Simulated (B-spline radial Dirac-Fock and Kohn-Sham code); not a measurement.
Satellites and hypersatellites of the K lines of Ac

System: the Ac atom, configuration [Rn] 5f2 6d1 (not the ground configuration).

The computed values come from a radial B-spline solver: ΔSCF Dirac-Fock with Breit, self-energy and vacuum polarisation, finite nucleus, configuration average. Each two-hole energy is an average over J within one jj subconfiguration, not an observable level; in light atoms, where LS coupling holds, the j-resolved values are not observed lines, and for a K spectator the Kα1 hypersatellite is nearly forbidden. No correlation.

Lines without a spectator: Kα2 (K-L2) 87670.2 eV, Kα1 (K-L3) 90882.0 eV, Kβ3 (K-M2) 102090.2 eV, Kβ1 (K-M3) 102830.3 eV. Shifts in eV with one spectator hole (a dash: not computed, or left out as unreliable):

| spectator hole | Kα2 | Kα1 | Kβ3 | Kβ1 |
| --- | --- | --- | --- | --- |
| K (1s) | +1321.6 | +1474.3 | +1726.9 | +1763.5 |
| L2 (2p1/2) | +183.2 | +262.3 | – | +460.2 |
| L3 (2p3/2) | +109.6 | +131.2 | +297.2 | – |
| M2 (3p1/2) | – | +44.6 | +77.2 | +92.4 |
| M3 (3p3/2) | +18.27 | – | +55.8 | +58.4 |
| M4 (3d3/2) | +5.45 | +2.71 | – | – |
| M5 (3d5/2) | -0.86 | +4.57 | – | – |
